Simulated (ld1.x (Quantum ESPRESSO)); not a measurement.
Wu–Cohen PAW dataset for ytterbium (Yb), non-relativistic all-electron reference.

Input for ld1.x (Quantum ESPRESSO) 7.5:

```
&input
   title='Yb', zed=70., rel=0, dft='WC', iswitch=3,
   config='[Xe] 4f14 5d0 6s1 6p0',
   nld=4, rlderiv=3.65, eminld=-6.0, emaxld=5.0, deld=0.02
 /
 &inputp
   pseudotype=3, lpaw=.true., tm=.true., lloc=-1, rcloc=0.80,
   nlcc=.true., new_core_ps=.true.,
   which_augfun='PSQ', rmatch_augfun_nc=.true.,
   file_pseudopw='Yb.UPF', file_wfcaegen='ae.wfc', file_wfcncgen='nc.wfc', file_beta='beta', file_chi='chi', file_wfcusgen='us.wfc'
 /
8
5S  1  0   2.00   0.00  1.70  1.85  0.0
6S  2  0   1.00   0.00  1.70  1.85  0.0
5P  2  1   6.00   0.00  2.00  2.15  0.0
6P  3  1   0.00   0.00  2.00  2.15  0.0
5D  3  2   0.00   0.00  3.00  3.35  0.0
5D  3  2   0.00   4.70  3.00  3.35  0.0
4F  4  3  14.00   0.00  0.70  0.90  0.0
4F  4  3   0.00  -0.35  0.70  0.90  0.0
 &test
   configts(1)='4f14 5s2 5p6 5d0 6s1 6p0'
 /
```

Command:

```bash
ld1.x < Yb.in > Yb.out
```

The program printed (shortened: banner, matrices, multipoles, cross overlaps and the repeated all-electron block are left out):

```
Program LD1 v.7.5
     --------------------------- All-electron run ----------------------------

     Yb

     atomic number is 70.00
     dft =WC   lsd =0 sic =0 latt =0  beta=0.20 tr2=1.0E-14
     Exchange-correlation= WC
                           (   1   4  11   4   0   0   0)
     mesh =1269 r(mesh) =  99.63413 a.u. xmin = -7.00 dx = 0.01250
     1 Ry =  13.60569312 eV

     n l     nl                  e(Ry)          e(Ha)          e(eV)
     1 0     1S 1( 2.00)     -4171.5759     -2085.7880    -56757.1821
     2 0     2S 1( 2.00)      -676.8032      -338.4016     -9208.3768
     2 1     2P 1( 6.00)      -647.0428      -323.5214     -8803.4658
     3 0     3S 1( 2.00)      -151.5179       -75.7589     -2061.5055
     3 1     3P 1( 6.00)      -137.9147       -68.9574     -1876.4253
     4 0     4S 1( 2.00)       -29.1549       -14.5774      -396.6720
     4 1     4P 1( 6.00)       -23.6241       -11.8121      -321.4227
     3 2     3D 1(10.00)      -112.5308       -56.2654     -1531.0590
     5 0     5S 1( 2.00)        -3.8350        -1.9175       -52.1776
     5 1     5P 1( 6.00)        -2.3959        -1.1979       -32.5974
     4 2     4D 1(10.00)       -13.6289        -6.8145      -185.4313
     4 3     4F 1(14.00)        -1.0309        -0.5154       -14.0260
     5 2     5D 1( 0.00)        -0.5215        -0.2608        -7.0957
     6 0     6S 1( 1.00)        -0.6215        -0.3107        -8.4553
     6 1     6P 1( 0.00)        -0.4025        -0.2012        -5.4761

     final scf error:  8.3E-15 reached in  38 iterations

     Etot =  -26788.402871 Ry,  -13394.201435 Ha, -364474.788713 eV

     Ekin =   26780.984105 Ry,   13390.492052 Ha,  364373.851259 eV
     Encl =  -63766.489537 Ry,  -31883.244769 Ha, -867587.288177 eV
     Eh   =   10754.525107 Ry,    5377.262553 Ha,  146322.768288 eV
     Exc  =    -557.422545 Ry,    -278.711272 Ha,   -7584.120083 eV

     normalization and overlap integrals

     s(1S/1S) =  1.000000  <r> =   0.0217  <r2> =    0.0006  r(max) =   0.0143
     s(2S/2S) =  1.000000  <r> =   0.0917  <r2> =    0.0099  r(max) =   0.0782
     s(2P/2P) =  1.000000  <r> =   0.0777  <r2> =    0.0073  r(max) =   0.0609
     s(3S/3S) =  1.000000  <r> =   0.2344  <r2> =    0.0626  r(max) =   0.2152
     s(3P/3P) =  1.000000  <r> =   0.2242  <r2> =    0.0581  r(max) =   0.2047
     s(4S/4S) =  1.000000  <r> =   0.5271  <r2> =    0.3134  r(max) =   0.4912
     s(4P/4P) =  1.000000  <r> =   0.5371  <r2> =    0.3281  r(max) =   0.4912
     s(3D/3D) =  1.000000  <r> =   0.1974  <r2> =    0.0456  r(max) =   0.1615
     s(5S/5S) =  1.000000  <r> =   1.3213  <r2> =    1.9684  r(max) =   1.1636
     s(5P/5P) =  1.000000  <r> =   1.5025  <r2> =    2.5745  r(max) =   1.2860
     s(4D/4D) =  1.000000  <r> =   0.5628  <r2> =    0.3676  r(max) =   0.4912
     s(4F/4F) =  1.000000  <r> =   0.7449  <r2> =    0.7471  r(max) =   0.4731
     s(5D/5D) =  1.000000  <r> =   2.6676  <r2> =    8.6882  r(max) =   1.8946
     s(6S/6S) =  1.000000  <r> =   3.8270  <r2> =   16.4867  r(max) =   3.3669
     s(6P/6P) =  1.000000  <r> =   4.7827  <r2> =   25.7887  r(max) =   4.1641

     ------------------------ End of All-electron run ------------------------

     --------------------- Generating PAW atomic setup --------------------

      Generating local potential from pseudized AE potential:
      Matching radius rcloc =   0.8000

      Local pseudo, rcloc= 0.800 Estimated cut-off energy=    38.65 Ry

      Computing core charge for nlcc:

       r > 0.60 : true rho core
      Core charge pseudized with two Bessel functions
      Integrated core pseudo-charge :  25.91
      Wfc-us  5S rcutus= 1.871  Estimated cut-off energy=    15.15 Ry
      Wfc-us  6S rcutus= 1.871  Estimated cut-off energy=    29.07 Ry
      Wfc-us  5P rcutus= 2.174  Estimated cut-off energy=    17.73 Ry
      Wfc-us  6P rcutus= 2.174  Estimated cut-off energy=    31.83 Ry
      Wfc-us  5D rcutus= 3.325  Estimated cut-off energy=    10.46 Ry
      Wfc-us  5D rcutus= 3.325  Estimated cut-off energy=    17.58 Ry
      Wfc-us  4F rcutus= 0.906  Estimated cut-off energy=   191.68 Ry
      Wfc-us  4F rcutus= 0.906  Estimated cut-off energy=   196.18 Ry

     Required augmentation: PSQ   radius:    3.350000

     Q pseudized with Bessel functions
     Expected ecutrho=    1171.5610 due to l1=  2   l2=  3

     Estimated PAW energy = -985.938847 Ryd

     ------------------- End of pseudopotential generation -------------------

     Computing logarithmic derivative in   3.65200
     Computing logarithmic derivative in   3.65200
     Computing the partial wave expansion
     R is outside the sphere for l=    0 j= 0.00
     R is outside the sphere for l=    0 j= 0.00
     R is outside the sphere for l=    1 j= 0.00
     R is outside the sphere for l=    1 j= 0.00
     R is outside the sphere for l=    2 j= 0.00
     R is outside the sphere for l=    2 j= 0.00
     R is outside the sphere for l=    3 j= 0.00
     R is outside the sphere for l=    3 j= 0.00

     ---------------------- Testing the pseudopotential ----------------------

     Yb

     atomic number is 70.00   valence charge is 24.00
     dft = SLA  PW   WCX  PBC   lsd =0 sic =0 latt =0  beta=0.20 tr2=1.0E-14
     mesh =1269 r(mesh) =  99.63413 xmin = -7.00 dx = 0.01250

     n l     nl             e AE (Ry)        e PS (Ry)    De AE-PS (Ry)
     4 3     4F   1(14.00)       -1.03090       -1.03089       -0.00001
     1 0     5S   1( 2.00)       -3.83498       -3.83498       -0.00000
     2 1     5P   1( 6.00)       -2.39587       -2.39586       -0.00000
     3 2     5D   1( 0.00)       -0.52152       -0.52153        0.00000
     2 0     6S   1( 1.00)       -0.62145       -0.62145       -0.00000
     3 1     6P   1( 0.00)       -0.40249       -0.40249       -0.00000

     eps = 6.6E-15  iter =  7

     Etot =  -26788.402871 Ry,  -13394.201435 Ha, -364474.788713 eV
     Etotps =  -985.938840 Ry,    -492.969420 Ha,  -13414.381301 eV

     Ekin =     914.463526 Ry,     457.231763 Ha,   12441.910102 eV
     Encl =   -1812.899644 Ry,    -906.449822 Ha,  -24665.756215 eV
     Ehrt =     469.919829 Ry,     234.959914 Ha,    6393.584982 eV
     Ecxc =    -557.422551 Ry,    -278.711276 Ha,   -7584.120169 eV
     (Ecc =    -105.293712 Ry,     -52.646856 Ha,   -1432.593935 eV)

     ---------------------- End of pseudopotential test ----------------------
```

The ghost test of this file was not conclusive. Its overlap operator is not positive definite in a basis up to 400 Ry (lowest eigenvalue s -0.44, p -0.35), so the file is unfit for use: the generalised eigenproblem breaks down once the basis is large enough, and its test numbers describe a broken file.

Generation and configuration tests took about 2.4 s on one core of a shared server CPU.

Transferability test of the new file with ld1.x, input:

```
&input
   title='Yb', zed=70., rel=0, dft='WC', iswitch=2,
   config='[Xe] 4f14 5d0 6s1 6p0'
 /
 &test
   file_pseudo='Yb.UPF', nconf=8,
   configts(1)='4f14 5s2 5p6 5d0 6s1 6p0',
   configts(2)='4f14 5s2 5p6 5d0 6s2 6p0',
   configts(3)='4f14 5s2 5p6 5d0 6s0 6p0',
   configts(4)='4f13 5s2 5p6 5d0 6s0 6p0',
   configts(5)='4f14 5s1 5p6 5d0 6s2 6p0',
   configts(6)='4f14 5s2 5p6 5d1 6s1 6p0',
   configts(7)='4f14 5s2 5p6 5d0 6s1.5 6p0',
   configts(8)='4f14 5s2 5p5 5d0 6s2 6p0'
 /
```

```bash
ld1.x < Yb.test.in > Yb.test.out
```

Pseudopotential blocks of its output, shortened (energy terms left out; the distinct warnings before each block abridged to one line each):

```
     ---------------------- Testing the pseudopotential ----------------------

     n l     nl             e AE (Ry)        e PS (Ry)    De AE-PS (Ry)
     4 3     4F   1(14.00)       -1.03090       -1.03089       -0.00001
     1 0     5S   1( 2.00)       -3.83498       -3.83498       -0.00000
     2 1     5P   1( 6.00)       -2.39587       -2.39586       -0.00000
     3 2     5D   1( 0.00)       -0.52152       -0.52153        0.00000
     2 0     6S   1( 1.00)       -0.62145       -0.62145       -0.00000
     3 1     6P   1( 0.00)       -0.40249       -0.40249       -0.00000

     eps = 6.7E-15  iter =  7

     Etot =  -26788.402872 Ry,  -13394.201436 Ha, -364474.788735 eV
     Etotps =  -985.938840 Ry,    -492.969420 Ha,  -13414.381300 eV

     ---------------------- End of pseudopotential test ----------------------

          ---------------------- Testing the pseudopotential ----------------------

     n l     nl             e AE (Ry)        e PS (Ry)    De AE-PS (Ry)
     4 3     4F   1(14.00)       -0.55830       -0.56069        0.00239
     1 0     5S   1( 2.00)       -3.36097       -3.36192        0.00095
     2 1     5P   1( 6.00)       -1.92369       -1.92475        0.00107
     3 2     5D   1( 0.00)       -0.10581       -0.11375        0.00794  !
     2 0     6S   1( 2.00)       -0.26551       -0.26552        0.00001
     3 1     6P   1( 0.00)       -0.09502       -0.09492       -0.00010

     eps = 5.6E-15  iter = 24

     Etot =  -26788.844059 Ry,  -13394.422030 Ha, -364480.791389 eV
     Etotps =  -986.380065 Ry,    -493.190033 Ha,  -13420.384474 eV
     dEtot_ae =      -0.441187 Ry
     dEtot_ps =      -0.441225 Ry,   Delta E=       0.000038 Ry

     ---------------------- End of pseudopotential test ----------------------

          Warning: n=3, l=2 expected 0 nodes, found 1
     ---------------------- Testing the pseudopotential ----------------------

     n l     nl             e AE (Ry)        e PS (Ry)    De AE-PS (Ry)
     4 3     4F   1(14.00)       -1.58515       -1.57764       -0.00752  !
     1 0     5S   1( 2.00)       -4.39070       -4.38724       -0.00346
     2 1     5P   1( 6.00)       -2.94697       -2.94327       -0.00370
     3 2     5D   1( 0.00)       -1.00994       -0.98036       -0.02958  !
     2 0     6S   1( 0.00)       -1.01276       -1.01237       -0.00040
     3 1     6P   1( 0.00)       -0.73413       -0.73431        0.00018

     eps = 9.7E-15  iter = 19

     Etot =  -26787.589121 Ry,  -13393.794560 Ha, -364463.717082 eV
     Etotps =  -985.125232 Ry,    -492.562616 Ha,  -13403.311601 eV
     dEtot_ae =       0.813751 Ry
     dEtot_ps =       0.813608 Ry,   Delta E=       0.000144 Ry

     ---------------------- End of pseudopotential test ----------------------

          ---------------------- Testing the pseudopotential ----------------------

     n l     nl             e AE (Ry)        e PS (Ry)    De AE-PS (Ry)
     4 3     4F   1(13.00)       -3.02279       -2.96554       -0.05725  !
     1 0     5S   1( 2.00)       -5.56210       -5.51885       -0.04326  !
     2 1     5P   1( 6.00)       -4.05443       -4.02428       -0.03015  !
     3 2     5D   1( 0.00)       -1.89439       -1.89439        0.00000
     2 0     6S   1( 0.00)       -1.64699       -1.63737       -0.00962  !
     3 1     6P   1( 0.00)       -1.28871       -1.28458       -0.00413

     eps = 3.5E-15  iter = 35

     Etot =  -26785.302399 Ry,  -13392.651200 Ha, -364432.604654 eV
     Etotps =  -982.879720 Ry,    -491.439860 Ha,  -13372.759846 eV
     dEtot_ae =       3.100473 Ry
     dEtot_ps =       3.059120 Ry,   Delta E=       0.041352 Ry

     ---------------------- End of pseudopotential test ----------------------

          ---------------------- Testing the pseudopotential ----------------------

     n l     nl             e AE (Ry)        e PS (Ry)    De AE-PS (Ry)
     4 3     4F   1(14.00)       -1.52223       -1.47760       -0.04463  !
     1 0     5S   1( 1.00)       -4.27677       -4.25816       -0.01861  !
     2 1     5P   1( 6.00)       -2.79994       -2.78353       -0.01640  !
     3 2     5D   1( 0.00)       -0.77310       -0.67345       -0.09964  !
     2 0     6S   1( 2.00)       -0.75434       -0.75282       -0.00152
     3 1     6P   1( 0.00)       -0.49159       -0.49309        0.00150

     eps = 8.1E-15  iter = 27

     Etot =  -26785.035580 Ry,  -13392.517790 Ha, -364428.974396 eV
     Etotps =  -982.581565 Ry,    -491.290782 Ha,  -13368.703237 eV
     dEtot_ae =       3.367292 Ry
     dEtot_ps =       3.357276 Ry,   Delta E=       0.010016 Ry

     ---------------------- End of pseudopotential test ----------------------
```

The test run then stopped with an error in new_paw_hamiltonian: “negative rho”.
